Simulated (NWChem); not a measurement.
System: GaH$_{3}$SCl$_{2}$; SMILES of its parts S.[Cl][GaH][Cl]

```xyz
7

Ga    -0.3237     0.0008     0.6168
H     -0.2766    -0.0001     2.1769
Cl    -0.8390    -1.8205    -0.4934
Cl    -0.8313     1.8243    -0.4934
S      2.1900    -0.0050    -0.1541
H      1.8296    -0.9906    -1.0286
H      1.8352     0.9826    -1.0284
```
Atoms are numbered in this order, from 1.

Program: NWChem. Structure relaxed at the PBE-D3(BJ)/def2-SVP level. Level MN15/def2-SVP: energy and gradient on several grids; changes count from the extra-fine grid, which is no exact limit either.

Task: Which is the coarsest grid (xcoarse; xfine; coarse; medium; fine) from which on the energy stays within 50 μHa and each gradient component within 100 μHa/bohr of xfine?

Result: fine.
```
grid     size of the energy change (μHa)  largest change of a gradient component (μHa/bohr)  time, medium = 1 (rough)
-------  -------------------------------  -------------------------------------------------  ------------------------
xcoarse                              800                                               1000                   about 1
coarse                               100                                                800                   about 1
medium                                20                                                200                   about 1
fine                                < 10                                               < 30                   about 1
xfine                               < 10                                               < 30                         2
```
